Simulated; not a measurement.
CaCl₂, charge +1, doublet, geometry from GFN2-xTB (such geometries of metal compounds can be far from the true shape) (a state made from the parent by changing its charge; the spin is typed, not shown lowest), with bond 3-1 at 1.5 times its length.

Here is a job for the program.
Input:
```yaml
crystal:
  periodic: [false, false, false]
  atoms:
    - {symbol: Ca, position_ang: [0.31108244, -1.20410726, 0.00886416]}
    - {symbol: Cl, position_ang: [0.80493303, 0.95644142, -0.96803242]}
    - {symbol: Cl, position_ang: [-1.91190978, 1.29228666, 1.43197390]}
basis:
  gaussian:
    orbitals: 6-31G
hamiltonian:
  xc: hf
total_charge: 1
magnetization: {spin_polarized: true, initial_magnetization: 1}
```

Question: What does this run give for the <S^2>, number of basis functions, total energy?

Answer: 
| Quantity | Value |
|---|---|
| <S^2> | 0.751 |
| number of basis functions | 55 |
| total energy | -1595.512174 Ha |
